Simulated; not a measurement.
`C[N]=[W](=[N]C)([O]C)[O]C` + `C1=CCC=C1` → `CC1C=CC=C1` + `C[N]=[W]([OH])(=[N]C)[O]C`  (formal exchange of groups at a C–O bond)

Program: an electronic-structure code. Geometries: PBE0-D4/def2-TZVP. ΔE: electronic, gas phase. CCSD(T)/CBS adds triple-zeta CCSD(T) − MP2 to the extrapolated MP2 energy (def2 sets, frozen cores). DFT in def2-TZVPP. def2 core potentials past Kr. For W outer-core shells are correlated without core-valence functions, which leaves a few kJ/mol of doubt a bond. One conformer a species, not always the lowest.

```csv
species,RPA@PBE/def2-TZVPP energy (Eh)
`C[N]=[W](=[N]C)([O]C)[O]C`,-486.80669
`C1=CCC=C1`,-194.12405
`CC1C=CC=C1`,-233.45612
`C[N]=[W]([OH])(=[N]C)[O]C`,-447.49245
```

(1) Work out ΔE.

Largest T1 diagnostic among the species: 0.018.

Answers

(1) ΔE = (-233.45612) + (-447.49245) − (-486.80669) − (-194.12405) = -0.01783 Eh = -46.8 kJ/mol. CCSD(T)/CBS gives -53.6 kJ/mol.

From BLYP to BHLYP (50 % exact exchange), in def2-TZVPP and without D4, ΔE moves by −5.4 kJ/mol. In def2-TZVPP, CCSD(T) changes the Hartree–Fock value by −9.2 kJ/mol (the triples alone add −0.0 kJ/mol) and MP2 changes it by −14.6 kJ/mol. Leaving LDA and LC-ωPBE aside and taking each functional with its dispersion term where it has one, the values, not all of them listed here, spread over 11.1 kJ/mol, from PBE-QIDH to BLYP-D4. LDA lies −3.0 kJ/mol from PBE without D4.

Wall times of runs on species here (11 to 21 atoms): BLYP-D4/def2-TZVPP single point (4 runs), 3.4 to 12 s each on 2 to 4 threads, plus one NVIDIA H100 GPU for 2 of the runs; PBE0-D4/def2-TZVP vibrational analysis (2 runs), 4.1 to 8.7 min each on 2 to 4 threads. They ran on AMD EPYC or AMD EPYC 7R13 (where recorded). Some hosts and some GPUs were shared, so the times are rough. The program was a development build.
